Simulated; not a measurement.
Stepwise reaction of `[CH3][Ge]([CH3])([CH3])[CH3]` with hydrogen, as a gas-phase model of exchange steps in deposition or etching. ΔE in kJ/mol.

Program: an electronic-structure code. Geometries: PBE0-D4/def2-TZVP. ΔE: electronic, gas phase. CCSD(T)/CBS adds triple-zeta CCSD(T) − MP2 to the extrapolated MP2 energy (def2 sets, frozen cores). This one scheme is used for every species. DFT in def2-TZVPP. B3LYP here is the variant with VWN-RPA as its local correlation; programs differ in this. For Ge outer-core shells are correlated without core-valence functions, which leaves a few kJ/mol of doubt a bond. Scalar relativity is left out up to krypton.

| step | reaction | PBE-D4 | B3LYP-D4 | ωB97M-V | CCSD(T)/CBS |
| --- | --- | --- | --- | --- | --- |
| 1 | `[CH3][Ge]([CH3])([CH3])[CH3]` + H₂ → `[CH3][GeH]([CH3])[CH3]` + CH₄ | -35.4 | -39.1 | -36.5 | -33.9 |
| 2 | `[CH3][GeH]([CH3])[CH3]` + H₂ → `[CH3][GeH2][CH3]` + CH₄ | -36.6 | -40.6 | -38.0 | -35.2 |
| 3 | `[CH3][GeH2][CH3]` + H₂ → `[CH3][GeH3]` + CH₄ | -38.1 | -42.3 | -39.7 | -36.4 |
| 4 | `[CH3][GeH3]` + H₂ → GeH₄ + CH₄ | -39.6 | -44.0 | -41.4 | -37.5 |

Task: By hand: ΔE of the 4 steps together at CCSD(T)/CBS.

Result: (-33.9) + (-35.2) + (-36.4) + (-37.5) = -143.0 kJ/mol, or -35.8 kJ/mol a step.

In ΔE the steps differ by no more than 3.6 kJ/mol. All are downhill at CCSD(T)/CBS. PBE-D4 differs from CCSD(T)/CBS by -2.1 to -1.4 kJ/mol a step. Isolated molecules leave out the surface, adducts and barriers. Largest T1 diagnostic: 0.012.

Wall-clock times of runs on species here (2 to 17 atoms): PBE-D4/def2-TZVPP single point (7 runs), 0.1 to 3.9 s each on 2 to 4 threads, plus one NVIDIA H100 GPU for one of the runs; PBE0-D4/def2-TZVP vibrational analysis (6 runs), 0.15 s to 4.2 min each on 2 to 4 threads. They ran on AMD EPYC 7R13 or Intel Xeon Platinum 8488C (where recorded). Some hosts and some GPUs were shared, so the times are rough. The program was a development build.
